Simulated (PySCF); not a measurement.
Calculation: TPSSh-D3(BJ)/def2-TZVP // PBE-D3(BJ)/def2-SVP (PySCF). Isolated molecules, 0 K electronic values unless said otherwise. One relaxed conformer stands for a flexible species; it need not be the lowest. 

Reference species: [Y(CH3)3] (neutral, multiplicity 1).

```json
{
 "mean_distance_from_the_central_atom_to_its_bonded_neighbours": "2.334 Å",
 "LUMO": "-1.98 eV"
}
```

Changed species: [Y(CH3)2(Br)] (1 of 3 CH3 replaced by Br; the reference has 0 of 3 CH3 replaced by Br).

Question: What does the change do to the mean distance from the central atom to its bonded neighbours and LUMO?

Answer: the mean distance from the central atom to its bonded neighbours rises by 0.086 Å, to 2.420 Å; the LUMO drops by 0.41 eV, to -2.39 eV.
